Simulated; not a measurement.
Several starts with the same atoms were relaxed. H5O6Si2, drawn as O[Si](O)O[Si](O)(O)O. Multiplicity 2 throughout.

Each start was first relaxed at a cheaper level, as named. Atoms are numbered as in the pre-relaxed start A:

```xyz
13

O     -0.0597     1.3388    -2.4323
Si    -1.0356     0.9655    -1.1719
O     -0.7875     2.1425    -0.0585
O     -0.6704    -0.4751    -0.5328
Si     0.2302    -0.9322     0.7573
O      0.0137     0.1283     1.9575
O      1.7900    -1.0032     0.3265
O     -0.2232    -2.4227     1.1935
H      0.2584     0.6422    -3.0005
H     -0.4269     2.9732    -0.3646
H     -0.1412     1.0366     1.6970
H      2.1506    -1.8499     0.0811
H     -1.0986    -2.5441     1.5477
```
Charge 0, spin multiplicity 2.

The numbers are results of B3LYP (VWN5)/def2-SVP, unrestricted, not measurements.

|  | start | first stationary point | final structure | point group; torsions O1-Si2-O4-Si5, Si2-O4-Si5-O6 (°) | ΔE (kcal/mol) |
|---|---|---|---|---|---|
| A | reference geometry (rough xTB geometry); pre-relaxed with GFN2-xTB | minimum | same bonds | C1; 112, 18 | 0.4 |
| B | flat 2D drawing taken as the geometry; pre-relaxed with GFN2-xTB | minimum | same bonds | C1; 142, -132 | 0.0 |
| C | torsions set: O1-Si2-O4-Si5 = 90 deg, Si2-O4-Si5-O6 = 120 deg; pre-relaxed with GFN2-xTB | minimum | same bonds | C1; 60, -173 | 0.1 |

ΔE is the electronic energy of the final structure above the lowest one found. Bonds are judged by distance (1.2 times the sum of covalent radii, 1.32 for bridging hydrogen, 1.5 where pieces are held stiffly; atoms across a flat four-ring of two O, N, S or halogen bridges, and doubly bridged s-block atoms, are not joined). An optimiser finds the nearest stationary point, so a lower structure may exist.
